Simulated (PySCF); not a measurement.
## Working out the ionisation energy of Ba⁺

Ba⁺ [Xe] 6s1 (2S) → Ba²⁺ [Xe] (1S). Computed with PySCF 2.14 in def2-TZVPP with the def2 core potential (46 electrons), with a scalar-relativistic core potential. Frozen: nothing. Energies in hartree (1 hartree = 27.21139 eV):

```tsv
part	Ba⁺ (lower)	Ba²⁺ (upper)
UHF	-24.938251	-24.594824
CCSD correlation	-0.147839	-0.136792
(T)	-0.003666	-0.003039
```

Q: What does Hartree-Fock give?

A: (-24.594824) − (-24.938251) = 0.343427 hartree = 9.345 eV.

Q: What do CCSD and CCSD(T) give?

A: The CCSD correlation energies differ by 0.011047 hartree = 0.301 eV and the triples by 0.000627 hartree = 0.017 eV, so CCSD gives 9.646 eV and CCSD(T) 9.663 eV.

Measured between the centres of the two terms (NIST): 10.004 eV, so CCSD(T) (valence and next inner shell) is off by -0.341 eV.

What remains against the reference includes basis incompleteness and higher excitations.

Cost: of two of the runs behind this (PySCF), the shorter took 0.37 s of wall time and the longer 2 s, on one thread of Arm Neoverse N1. The hosts were shared with other jobs. Work shared with other runs, such as the integrals, isn't counted.
